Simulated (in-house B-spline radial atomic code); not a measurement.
Rh⁴⁺. Computed with a B-spline radial atomic code. Model: all-electron spherical atom, spin shells full or empty, radial basis limit, no spin-orbit coupling: exact exchange with a local potential (Slater, KLI or optimised effective potential, whose far tail is KLI's), no correlation.

Exchange potential has not reached -1/r at the last radius.

The run also made RPA and GW results, which its time includes.

The Slater potential averages the orbital exchange potentials with the orbital densities as weights, KLI adds orbital constants, and the optimised effective potential minimises the exact-exchange energy among local potentials. So their energies lie above Hartree-Fock in the order OEP, KLI, Slater. All fall off as −1/r, unlike LDA and GGA exchange.

Command:
```bash
python run_gw.py task.json out
```
Settings (nuclear radius in fm, other lengths in bohr, energies in hartree):
```
Z                      45
electrons              41
configuration          [Kr] 4d5
hamiltonian            x2c
method                 slater
lmax                   9
rms_radius             4.4945
spin_polarised         True
box_radius             11.96
intervals              100
```

Time taken, with all properties: 9 s on 1 thread of Intel(R) Xeon(R) Platinum 8488C (Sapphire Rapids) (shared host).

Given: hamiltonian one-electron scalar X2C; mean-field start Slater potential.

Computed: energy above Hartree-Fock 346.03 millihartree.

| radius (bohr) | r times exchange potential up (hartree bohr) | r times exchange potential down (hartree bohr) |
| --- | --- | --- |
| 0.00111 | -0.057074 | -0.057077 |
| 0.00138 | -0.07084 | -0.070842 |
| 0.00172 | -0.088079 | -0.088083 |
| 0.00214 | -0.10921 | -0.10921 |
| 0.00265 | -0.13459 | -0.13459 |
| 0.0033 | -0.16643 | -0.16644 |
| 0.0041 | -0.20477 | -0.20478 |
| 0.0051 | -0.25124 | -0.25125 |
| 0.00634 | -0.30645 | -0.30647 |
| 0.00789 | -0.37148 | -0.37149 |
| 0.0098 | -0.44535 | -0.44536 |
| 0.0122 | -0.52833 | -0.52835 |
| 0.0152 | -0.61723 | -0.61725 |
| 0.0188 | -0.70367 | -0.70369 |
| 0.0234 | -0.78547 | -0.78549 |
| 0.0291 | -0.8488 | -0.84881 |
| 0.0362 | -0.88283 | -0.88283 |
| 0.045 | ? | ? |
| 0.056 | -0.92175 | -0.92159 |
| 0.0696 | ? | ? |
| 0.0865 | -1.1713 | -1.1702 |
| 0.108 | -1.3218 | -1.32 |
| 0.134 | -1.4079 | -1.4053 |
| 0.166 | -1.4011 | -1.395 |
| 0.207 | -1.3847 | -1.3685 |
| 0.257 | -1.5251 | -1.5044 |
| 0.319 | -1.7371 | -1.7198 |
| 0.397 | -1.8588 | -1.8498 |
| 0.494 | -1.7934 | -1.8045 |
| 0.614 | -1.5465 | -1.5607 |
| 0.763 | -1.537 | -1.3854 |
| 0.949 | -1.7397 | -1.4397 |
| 1.18 | -1.8368 | -1.4775 |
| 1.47 | -1.7528 | -1.4279 |
| 1.82 | -1.5583 | -1.3334 |
| 2.27 | -1.3456 | -1.2343 |
| 2.82 | -1.1907 | -1.156 |

(1) What belongs in the row 0.045?

(2) What belongs in the row 0.0696?

```csv
occupied,level (hartree),Hartree-Fock level (hartree)
1s up,-855.26,-859.8
1s down,-855.26,-859.8
2s up,?,?
2s down,-127.25,-129.35
2p up,-114.84,-115.99
2p down,-114.81,-115.93
3s up,-25.159,-26.077
3s down,?,?
3p up,-20.995,-21.543
3p down,-20.964,-21.504
3d up,-14.26,-14.304
3d down,-14.219,-14.212
4s up,-5.537,-5.8198
4s down,-5.3134,-5.4633
4p up,-4.3198,-4.4499
4p down,-4.091,-3.9979
4d up,-2.5176,-2.372
```

(3) What belongs in the row 2s up?

(4) What belongs in the row 3s down?

| empty | level (hartree) |
| --- | --- |
| 4d down | -2.304 |
| 5s up | -1.8565 |
| 5s down | -1.7802 |
| 5p up | -1.5234 |
| 5p down | -1.4677 |
| 5d up | ? |
| 5d down | -1.022 |
| 4f up | ? |
| 6s up | -0.93764 |
| 4f down | -0.92206 |

(5) What belongs in the row 5d up?

(6) What belongs in the row 4f up?

## Answers

(1) r times exchange potential up (hartree bohr): -0.89197; r times exchange potential down (hartree bohr): -0.89194.

(2) r times exchange potential up (hartree bohr): -1.0203; r times exchange potential down (hartree bohr): -1.0198.

(3) level (hartree): -127.29; Hartree-Fock level (hartree): -129.42.

(4) level (hartree): -25.13; Hartree-Fock level (hartree): -26.046.

(5) level (hartree): -1.0528.

(6) level (hartree): -1.006.

The highest level, 4d up, differs from Hartree-Fock by -4 eV and the deepest, 1s up, by +123 eV: the Slater potential lacks the response part and is deeper than the optimised one throughout, so the top level comes too deep.
